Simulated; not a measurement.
Results of a calculation; reference values are marked as such.
Valence configurations of Sg II (all share [Rn]). Level of theory: Dirac Kohn-Sham, LDA (Slater exchange, Perdew-Wang correlation), spin-unpolarised, spherical densities, finite nucleus; open shells fill j = l - 1/2 first; Fermi nuclear charge, rms radius 5.97 fm (estimated from 0.836 A^(1/3) + 0.57 fm) (a radial shooting solver on a logarithmic mesh with Libxc functionals). Energies are relative to 5f14 6d3 7s2; eigenvalues in eV.

valence               E (eV)  e(5f5/2)  e(5f7/2)  e(6d3/2)  e(6d5/2)  e(7p1/2)
5f14 6d3 7s2           0.000   -39.810   -36.101   -12.692         -         -
5f14 6d4 7s1           1.731   -37.972   -34.267   -11.563         -         -
5f14 6d2.5 7s2 7p0.5   2.109   -41.356   -37.643   -13.743         -    -9.263
5f14 6d3 7s1.5 7p0.5   2.743   -40.378   -36.668   -13.144         -    -9.024
5f14 6d2 7s2 7p1       4.485   -42.927   -39.212   -14.803         -    -9.775
5f14 6d3 7s1 7p1       5.514   -40.936   -37.226   -13.587         -    -9.300
5f14 6d4 7p1           7.033   -39.089   -35.384   -12.458         -    -8.849
5f13 6d4 7s2          25.481   -45.305   -41.474   -13.906         -         -
5f12 6d5 7s2          57.142   -51.269   -47.313   -15.312   -13.320         -
5f12 6d6 7s1          59.204   -49.625   -45.672   -14.231   -12.325         -

NIST lists [Rn] 5f14 6d3 7s2 as the ground configuration; this level of theory agrees among the configurations tried. The energies are those of spherical spin-averaged densities, not of single terms.

Time and hardware: 10 timed runs behind this took 0.18 to 0.2 s of wall time each (median 0.2 s), on one thread (processor not recorded).
